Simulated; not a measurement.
Values are calculated unless marked as measured or tabulated.
Nb II, 40 electrons, occupied as [Kr] 4d4 (the NIST ground configuration). Code: a radial shooting solver on a logarithmic mesh with Libxc functionals. Model: Dirac Kohn-Sham, HCTH/407, spin-unpolarised, spherical densities, finite nucleus; open shells are shared between the two j in proportion to 2j + 1; Fermi nuclear charge, rms radius 4.324 fm.

Radial electron density D(r) = 4 pi r^2 rho(r):

r (bohr)  D(r) (e/bohr)
0.002976          5.211
0.004001          8.429
0.005379          13.25
0.007232          20.03
0.009723          28.76
0.01307           38.56
0.01758           47.30
0.02363           51.89
0.03203           50.30
0.04306           45.31
0.05789           44.71
0.07783           53.50
0.1046            63.11
0.1407            58.19
0.1891            43.00
0.2543            40.50
0.3419            47.90
0.4597            38.94
0.618             18.85
0.8309            10.54
1.117             10.42
1.502             7.308
2.019             3.201
2.715             1.098
3.65             0.3392
4.908           0.07964
6.598          0.008467
8.871         0.0003044

D(r) has 4 maxima, at r = 0.0254, 0.112, 0.353, 1.04 bohr, and minima at 0.0513, 0.227, 0.893 bohr, inside which lie 2.06, 11.11, 29.32 electrons.

Cost: the calculation behind this took 0.16 s on one thread (processor not recorded).
